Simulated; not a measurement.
`C=CCN[SiH3]` → `C=CN[SiH3]` + `[CH2]` (triplet) at 700 K and 1 bar (formal loss of a carbene).

Gas-phase electronic energies from the program, PBE0-D4/def2-TZVP geometries. CBS: MP2 limit from def2 TZ/QZ plus the TZ coupled-cluster correction, frozen cores. This one scheme is used for every species. Triplets are unrestricted, without spin–orbit coupling. One conformer a species, not always the lowest.

```tsv
species	CCSD(T)/CBS energy (Eh)	H − E (kJ/mol)	S (J/(mol·K))
`C=CCN[SiH3]`	-463.33924	385.0	491.0
`C=CN[SiH3]`	-424.08767	293.8	432.8
`[CH2]` (triplet)	-39.09499	70.4	226.8
```

H − E and S are ideal-gas, rigid-rotor, harmonic terms from PBE0-D4/def2-TZVP, for one conformer and one mirror image of each species, with the whole ground term of open shells counted as degenerate. 1 Eh = 2625.50 kJ/mol, R = 8.31446 J/(mol·K).

Question: By hand: ΔE, ΔH, ΔS and ΔG.

Answer: ΔE = (-424.08767) + (-39.09499) − (-463.33924) = 0.15658 Eh = 411.1 kJ/mol. Δ(H − E) = 293.8 + 70.4 − 385.0 = -20.8, so ΔH = 390.3 kJ/mol. ΔS = 432.8 + 226.8 − 491.0 = 168.6 J/(mol·K). ΔG = 390.3 − 700 × (168.6)/1000 = 272.3 kJ/mol.

Question: By hand: the equilibrium constant, and the temperature at which ΔG would vanish if ΔH and ΔS stayed fixed.

Answer: log₁₀ K = −ΔG/(RT ln 10) = -20.3. ΔG = 0 at ΔH/ΔS = 2315 K.

The number of gas molecules changes by +1, which sets the sign of ΔS. A doubt of 5 kJ/mol in ΔE shifts log₁₀ K by 0.4 here. Other conformers and mirror images would add mixing entropy, several J/(mol·K) or more a flexible species. Modes under 60 cm⁻¹, often nearly free rotors, make the harmonic entropy too high. A triplet takes part, so the spin changes. These are equilibria of isolated gas molecules and say nothing of rates. Largest T1 diagnostic: 0.012 (customary marks: 0.02 for closed shells, 0.045 for open ones).

Wall times of runs on species here (3 to 14 atoms): PBE0-D4/def2-TZVP relaxation (3 runs), 2.4 to 67 s each on 2 to 4 threads, plus one NVIDIA H100 GPU for one of the runs; PBE0-D4/def2-TZVP vibrational analysis (3 runs), 1.9 s to 4.2 min each on 2 to 4 threads, plus one NVIDIA H100 GPU for one of the runs. The processor was AMD EPYC 7R13 (where recorded). Some hosts and some GPUs were shared, and the program was a development build.
